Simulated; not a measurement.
## One elementary step

Start structure (Si₂NH₇O, singlet), relaxed at PBE0-D4/def2-TZVP:

```
11
angstrom
Si -0.4086 0.5095 -0.1534
N 0.7776 1.4333 0.6589
O -0.3788 0.6108 -1.8035
H -0.4540 1.4848 -2.1916
H -1.6962 1.0429 0.3765
Si -0.1042 -1.7723 0.2599
H 1.7634 1.2387 0.6256
H 0.5665 2.2942 1.1321
H 1.3113 -2.1513 -0.0136
H -0.9887 -2.6218 -0.5821
H -0.3884 -2.0686 1.6913
```

The step: Si₂NH₇O ([NH2][SiH]([OH])[SiH3]) → Si₂H₄O ([O][SiH][SiH3]) + NH₃ (still joined by a long Si–N bond); bonds formed: N2–H4; bonds broken: O3–H4; bonds weakened to dative contacts: Si1–N2. Program: an electronic-structure code. Basis: def2-TZVPP and def2-QZVPP. Cores are frozen in the correlated methods. Extrapolation: Hartree–Fock as exp(−7.88 √X), correlation as X^−2.97. Energies below are by CCSD(T) at an estimated basis limit (MP2 extrapolated from triple and quadruple zeta, plus CCSD(T) − MP2 in triple zeta).

**Question.** What are the electronic barrier and the energy of the step, from the start structure to the end structure? (An estimate is asked for; the value comes from the calculation.)

**Answer.** The calculation gives: Barrier 41.44 kcal/mol; step energy 30.53 kcal/mol (uphill); reverse barrier, their difference, 10.91 kcal/mol. Barrier and step energy count from the start structure, the reverse barrier from the end structure.

The saddle point: One imaginary mode of 1312i cm⁻¹.
```
  pair  start (Å)  saddle (Å)  end (Å)
 N2–H4       3.11        1.21     1.02
Si1–N2       1.71        1.88     1.98
 O3–H4       0.96        1.41     2.85
```

Zero-point energy (harmonic, PBE0-D4): ZPE is 46.19 kcal/mol at the start and 44.83 kcal/mol at the saddle, so the barrier goes from 41.44 to 40.08 kcal/mol.

T1 diagnostic: at most 0.017.

Labels in which every atom is bracketed show which atoms are joined, not bond orders.

For scale, one of the runs: CCSD(T)/def2-TZVPP, 244 basis functions, launched by `dft run in.yaml --threads 4 --pin off --events-out ev --progress --plain --max-ram 9574MiB`. The run took 100 s on 4 CPU threads of an Arm Neoverse V1 (shared host), with 4.6 GiB of host memory at its peak.
